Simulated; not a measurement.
One composition, many first guesses: CHCl. Multiplicity 1 throughout.

Method: frozen-core CCSD(T)/def2-TZVP, restricted.

|  | start | first stationary point | final structure | point group | ΔE (kcal/mol) |
|---|---|---|---|---|---|
| A | bent 120 | minimum | same bonds, bent, 102° | Cs | 0.0 |
| B | linear | saddle of order 1 or more (C∞v; linear; against the end: C–Cl 1.60 against 1.70 Å; C–H 1.07 against 1.11 Å; sorted bond angles differing by up to 78°) | same bonds, bent, 102° | Cs | 0.0 |
| C | bent 90 | minimum | same bonds, bent, 102° | Cs | 0.0 |
| D | bent 150 | minimum | same bonds, bent, 102° | Cs | 0.0 |

A symmetric start tends to keep its symmetry and may stop on a saddle point; such points were followed down their imaginary modes. ΔE is the electronic energy of the final structure above the lowest one found. Bonds are judged by distance (1.2 times the sum of covalent radii, 1.32 for bridging hydrogen, 1.5 where pieces are held stiffly; atoms across a flat four-ring of two O, N, S or halogen bridges, and doubly bridged s-block atoms, are not joined). These are local relaxations, not a global search.
The log notes that the restricted HF determinant, a minimum among restricted ones, is lowered by spin polarisation, as is common in HF with low-lying triplets, stretched bonds or diradicals. The multiplicity was held at 1; other spin states were not compared, and one may lie lower.
B: Runs at its linear first point give bends that are not degenerate, as for one component of a Π or Δ state.
